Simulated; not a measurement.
Kinetic energies: the exact non-interacting value of the Kohn-Sham orbitals and orbital-free approximations, in hartree. Species: Xe [Xe]; Mo [Kr] 4d5 5s1; B2+ [He] 2s1; Os3+ [Xe] 4f14 5d5. All-electron calculation, non-relativistic Kohn-Sham, exchange-only B88, spin-polarised, spherical densities, point nucleus. Program: a radial shooting solver on a logarithmic mesh with Libxc functionals. Every spin shell is full or empty, so the densities are truly spherical. Functionals are evaluated on that one density, not self-consistently.

| functional | Xe | Mo | B2+ | Os3+ |
|---|---|---|---|---|
| exact | 7232.12 | 3975.61 | 23.3653 | 16289.3 |
| Thomas-Fermi | 6856.9 | 3754.0 | 21.033 | 15520 |
| von Weizsacker | 2930.0 | 1750.7 | 22.209 | 5871.7 |
| TF + vW/9 | 7182.5 | 3948.6 | 23.501 | 16173 |
| TF + vW/5 | 7442.9 | 4104.2 | 25.475 | 16694 |
| Thakkar | 7187.9 | 3955.6 | 23.507 | 16161 |
| LKT | 8577.8 | 4792.1 | 36.502 | 18930 |
| PG1 | 8287.5 | 4619.0 | 34.781 | 18348 |
| Ernzerhof | 7201.6 | 3960.9 | 24.152 | 16208 |

Cost: 4 timed runs behind this took 0.08 to 0.26 s of wall time each, on one thread of AMD EPYC 7R43. The hosts were shared, so the times are rough.
